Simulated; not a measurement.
Correlation energies from several functionals, in hartree. Species: Eu+ [Xe] 4f7 6s1; Fr4+ [Hg] 6p3; Zn2+ [Ar] 3d10; Cn [Rn] 5f14 6d10 7s2; Si3+ [Ne] 3s1. Method: non-relativistic Kohn-Sham, exchange-only LDA, spin-polarised, spherical densities, point nucleus; computed with a radial shooting solver on a logarithmic mesh with Libxc functionals. Every spin shell is full or empty, so the densities are truly spherical. Functionals are evaluated on that one density, not self-consistently.

functional      Eu+     Fr4+     Zn2+       Cn      Si3+
PW92        -6.1328  -8.8820  -2.5707  -12.201  -0.90734
PZ          -6.1254  -8.8891  -2.5663  -12.219  -0.90430
Chachiyo    -6.0502  -8.7883  -2.5320  -12.082  -0.89171
PBE         -3.4965  -5.2219  -1.3567  -7.4162  -0.39956
PBEsol      -3.9399  -5.8424  -1.5521  -8.2389  -0.47360
LYP         -3.2177  -4.5710  -1.3719  -6.2563  -0.45485
AM05        -5.7444  -8.3859  -2.3696  -11.578  -0.81870
OP (B88)    -3.1334  -4.4843  -1.3331  -6.1727  -0.44234
r2SCAN      -3.5553  -5.2708  -1.3711  -7.4752  -0.40178
B95         -4.3176  -6.5344  -1.6288  -9.2830  -0.47974

Time and hardware: 5 timed runs behind this took 0.16 to 0.52 s of wall time each (median 0.37 s), on one thread (processor not recorded).
